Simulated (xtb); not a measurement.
Input for xtb:
```
$ xtb mol.xyz --gfn 2 --chrg -1 --opt --json

# file mol.xyz
6

O      1.38482588    -0.47562120    -0.03718609
B      0.17916110    -0.03655216    -0.05498180
O     -1.06043799    -0.90462512    -0.10143929
O     -0.21003581     1.36722352     0.04170124
H     -1.72226045    -0.35598047     0.06738808
H     -1.12909088     1.37752205    -0.03743625
```

Question: Estimate the HOMO-LUMO gap that xtb with GFN2-xTB returns for this input.

Answer: 7.72 eV

Question: What is the computed total energy at the end of the optimisation (GFN2-xTB)?

Answer: -14.751529 Ha
